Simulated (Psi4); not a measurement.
C3H6BF2N, singlet, geometry from GFN2-xTB, atoms displaced at random by about 0.08 Å a coordinate; R2SCAN/STO-3G, gradient in Psi4.

Psi4 was given this input:
```
memory 2 GB

molecule mol {
0 1
  B     0.653304   -0.811921   -0.407090
  F     1.293599   -0.056034   -1.241229
  F     1.187887   -0.618144    1.167258
  C     0.341329   -2.317374   -0.633795
  H    -0.298628   -2.266074   -1.481567
  H    -0.482286   -2.724236    0.231588
  H     1.038115   -3.001937   -0.749722
  C    -1.634248    2.479728    0.655737
  C    -1.144782    1.326447    0.335170
  N    -0.554368    0.257384    0.162036
  H    -2.808048    2.442326    0.347653
  H    -1.363249    3.200295   -0.151940
  H    -1.328809    2.799059    1.484316
symmetry c1
no_reorient
no_com
}

set basis sto-3g
set reference rks

gradient('r2scan')
print_variables()
```

Output, abridged:

```
gradient() will perform analytic gradient computation.

   => Loading Basis Set <=

    Name: STO-3G
    Role: ORBITAL
    Keyword: BASIS

         ---------------------------------------------------------
                                   SCF
               by Justin Turney, Rob Parrish, Andy Simmonett
                          and Daniel G. A. Smith
                              RKS Reference
         ---------------------------------------------------------

  ==> Geometry <==

    Molecular point group: c1
    Full point group: C1

    Geometry (in Angstrom), charge = 0, multiplicity = 1:

       Center              X                  Y                   Z               Mass
    ------------   -----------------  -----------------  -----------------  -----------------
         B            0.653304000000    -0.811921000000    -0.407090000000    11.009305360000
         F            1.293599000000    -0.056034000000    -1.241229000000    18.998403162730
         F            1.187887000000    -0.618144000000     1.167258000000    18.998403162730
         C            0.341329000000    -2.317374000000    -0.633795000000    12.000000000000
         H           -0.298628000000    -2.266074000000    -1.481567000000     1.007825032230
         H           -0.482286000000    -2.724236000000     0.231588000000     1.007825032230
         H            1.038115000000    -3.001937000000    -0.749722000000     1.007825032230
         C           -1.634248000000     2.479728000000     0.655737000000    12.000000000000
         C           -1.144782000000     1.326447000000     0.335170000000    12.000000000000
         N           -0.554368000000     0.257384000000     0.162036000000    14.003074004430
         H           -2.808048000000     2.442326000000     0.347653000000     1.007825032230
         H           -1.363249000000     3.200295000000    -0.151940000000     1.007825032230
         H           -1.328809000000     2.799059000000     1.484316000000     1.007825032230

  Running in c1 symmetry.

  Rotational constants: A =      0.14976  B =      0.04648  C =      0.04511 [cm^-1]
  Rotational constants: A =   4489.75345  B =   1393.37584  C =   1352.41493 [MHz]
  Nuclear repulsion =  279.362581844794363

  Charge       = 0
  Multiplicity = 1
  Electrons    = 54
  Nalpha       = 27
  Nbeta        = 27

  ==> Algorithm <==

  SCF Algorithm Type is DF.
  DIIS enabled.
  MOM disabled.
  Fractional occupation disabled.
  Guess Type is SAD.
[...]
  @DF-RKS Final Energy:  -391.63943201845171
    Total Energy =                       -391.6394320184517142
[...]

    r2SCAN Meta-GGA XC Functional  (0.1021/acs.jpclett.0c02405)
    J. W. Furness, A. D. Kaplan, J. Ning, J. P. Perdew, J. Sun  J. Phys. Chem. Lett.  11, 8208–8215, 2020

    Deriv               =              1
    GGA                 =           TRUE
    Meta                =           TRUE

    Exchange Hybrid     =          FALSE
    MP2 Hybrid          =          FALSE

   => Exchange Functionals <=

    1.0000   XC_MGGA_X_R2SCAN

   => Correlation Functionals <=

    1.0000   XC_MGGA_C_R2SCAN

   => LibXC Density Thresholds  <==

    XC_MGGA_C_R2SCAN:  1.00E-15
    XC_MGGA_X_R2SCAN:  1.00E-11

   => Molecular Quadrature <=

    Radial Scheme          =       TREUTLER
    Pruning Scheme         =           NONE
    Nuclear Scheme         =       TREUTLER

    Blocking Scheme        =         OCTREE
    BS radius alpha        =              1
    Pruning alpha          =              1
    Radial Points          =             75
    Spherical Points       =            302
    Total Points           =         276187
    Total Blocks           =           2124
    Max Points             =            256
    Max Functions          =             37
    Weights Tolerance      =       1.00E-15

  -Total Gradient:
     Atom            X                  Y                   Z
    ------   -----------------  -----------------  -----------------
       1       -0.052794791862    -0.005423141041    -0.149433896459
       2       -0.020874057572    -0.018270867032     0.032677560247
       3        0.024895098287     0.002214122531     0.087003335097
       4        0.174151567566    -0.050734775819    -0.074875042038
       5        0.014776821061     0.017636358177     0.034769273889
       6       -0.062421072665    -0.026324542226     0.052055901735
       7       -0.091215469313     0.075788450712     0.012906754534
       8        0.188092602609    -0.106039934445     0.180998441725
       9       -0.124739803314     0.252094029022     0.058738263466
      10        0.052497212279    -0.043799789741     0.001232390418
      11       -0.047012113201    -0.007950506285    -0.042740885509
      12       -0.011081478720    -0.004595635270    -0.008006671195
      13       -0.041864004100    -0.078952151302    -0.184560752708

  Variable Map:
  ----------------------------------------------------------------------------
[...]
  Array Variable Map:
  ----------------------------------------------------------------------------
[...]
[...]
```
